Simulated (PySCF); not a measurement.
Compound: C4H3BF2O.
Atom-mapped SMILES: `[O:1]=[CH:2][CH:3]=[C:4]=[CH:5][B:6]([F:7])[F:8]` (hydrogens: H9 on C2; H10 on C3; H11 on C5)

Geometry (GFN2-xTB, Å), atoms numbered from 1 in this order:
```xyz
11
C4H3BF2O angstrom
O      3.4331    0.0598    0.4756
C      2.2523    0.2744    0.5244
C      1.3117   -0.0519   -0.5541
C      0.0384    0.2119   -0.4948
C     -1.2360    0.4549   -0.3843
B     -2.2514   -0.5529    0.2074
F     -1.9086   -1.7378    0.6672
F     -3.5363   -0.2770    0.2894
H      1.7787    0.7429    1.4053
H      1.7429   -0.5265   -1.4253
H     -1.6193    1.4048   -0.7367
```

The closed-shell ground state was solved at several levels (PySCF, density fitting, gas phase, non-relativistic).

```csv
level,basis functions,total energy (Eh),HOMO (eV),LUMO (eV),gap (eV),dipole (D)
B3LYP/pcJ-1,246,-454.0760,-7.62,-2.21,5.41,2.46
CAM-B3LYP/def2-SVPD,193,-453.5706,-9.41,-0.94,8.47,2.65
```

Question: Estimate the row for PBE0/pcSseg-1, a basis of 151 functions; the other rows only guide the guess.

Answer: Total energy -453.5275 Eh, HOMO -7.89 eV, LUMO -2.01 eV, gap 5.88 eV, dipole 2.44 D.

Question: Over all these levels, which gives the widest orbital gap and which the narrowest?

Answer: CAM-B3LYP/def2-SVPD (range-separated hybrid) has the widest, 8.47 eV, and B3LYP/pcJ-1 (global hybrid, 20 % exact exchange) the narrowest, 5.41 eV. Functional and basis both differ between the two, so the spread mixes both effects.

Question: How far do the dipole and the HOMO energy spread over the levels?

Answer: The dipole runs from 2.44 to 2.65 D (mean 2.51 D) and the HOMO from -9.41 to -7.62 eV.

One conformer stands for the species.

Wall time of the runs with 11 atoms in the input: PBE0/pcSseg-1 NMR shielding, 14 s; TDDFT CAM-B3LYP/def2-SVPD, 30 s; B3LYP/pcJ-1 indirect spin-spin coupling, 47 s. They ran on one thread of Arm Neoverse V2. The times give a sense of scale, and aren't a controlled comparison. The hosts were shared, so the times are rough.
